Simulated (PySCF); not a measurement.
C₂H₁₀BNO, neutral, multiplicity 1. Atoms are numbered in the order given.

```xyz
15

B     -0.5138    -0.4598    -1.0066
H      0.4206    -1.1991    -1.3366
H     -1.5751    -1.0535    -0.8056
O     -0.6682     0.7513    -1.7530
H      0.0330     0.8457    -2.3989
C      1.1057     0.8356     0.5712
N     -0.1008     0.0098     0.5537
C     -0.0317    -1.1324     1.4619
H      1.3054     1.2483     1.5725
H      1.9564     0.2159     0.2547
H      0.9687     1.6457    -0.1556
H     -0.8933     0.5982     0.8193
H      0.1640    -0.8163     2.4984
H      0.7743    -1.7984     1.1256
H     -0.9779    -1.6856     1.4085
```
Charge 0, spin multiplicity 1.

Coordinates come from a PBE0-D3(BJ)/def2-SVP optimisation. The structure was generated by enumeration; whether it is a known compound was not checked.

Method: B3LYP/def2-TZVP in PySCF.

ESP charges are fitted to the potential on shells at 1.4 to 2.0 van der Waals radii. Atomic charges (e):

| atom | meta-Löwdin | Löwdin | ESP fit | IAO |
|---|---|---|---|---|
| B1 | -0.03 | -0.89 | 0.34 | 0.02 |
| H2 | -0.07 | 0.03 | (withheld) | -0.08 |
| H3 | -0.06 | 0.04 | (withheld) | -0.07 |
| O4 | -0.62 | 0.04 | (withheld) | -0.65 |
| H5 | 0.33 | 0.18 | 0.41 | 0.35 |
| C6 | -0.23 | -0.28 | -0.46 | -0.30 |
| N7 | -0.08 | 0.19 | 0.17 | -0.17 |
| C8 | -0.23 | -0.28 | -0.58 | -0.30 |
| H9 | 0.11 | 0.11 | (withheld) | 0.14 |
| H10 | 0.12 | 0.13 | (withheld) | 0.15 |
| H11 | 0.14 | 0.13 | (withheld) | 0.17 |
| H12 | 0.25 | 0.22 | (withheld) | 0.28 |
| H13 | 0.11 | 0.11 | (withheld) | 0.14 |
| H14 | 0.13 | 0.13 | (withheld) | 0.16 |
| H15 | 0.14 | 0.13 | (withheld) | 0.17 |

Problem. What belongs in the gaps? (An estimate is asked for; the answer gives what the named calculation found.)

Solution. 
- H2, ESP fit: -0.22
- H3, ESP fit: -0.20
- O4, ESP fit: -0.76
- H9, ESP fit: 0.14
- H10, ESP fit: 0.17
- H11, ESP fit: 0.15
- H12, ESP fit: 0.27
- H13, ESP fit: 0.17
- H14, ESP fit: 0.20
- H15, ESP fit: 0.18

Problem. Give the Mayer and Wiberg (Löwdin basis) orders of the bonds. (An estimate is asked for; the answer gives what the named calculation found.)

Solution. 
| bond | Mayer | Wiberg |
|---|---|---|
| B1–H2 | 1.00 | 0.90 |
| B1–H3 | 0.97 | 0.90 |
| B1–O4 | 1.09 | 1.80 |
| O4–H5 | 0.91 | 0.99 |
| B1–N7 | 0.61 | 0.91 |
| C6–N7 | 0.93 | 1.24 |
| N7–C8 | 0.94 | 1.24 |
| C6–H9 | 0.97 | 0.92 |
| C6–H10 | 0.97 | 0.91 |
| C6–H11 | 0.96 | 0.90 |
| N7–H12 | 0.91 | 0.80 |
| C8–H13 | 0.97 | 0.92 |
| C8–H14 | 0.97 | 0.91 |
| C8–H15 | 0.96 | 0.90 |
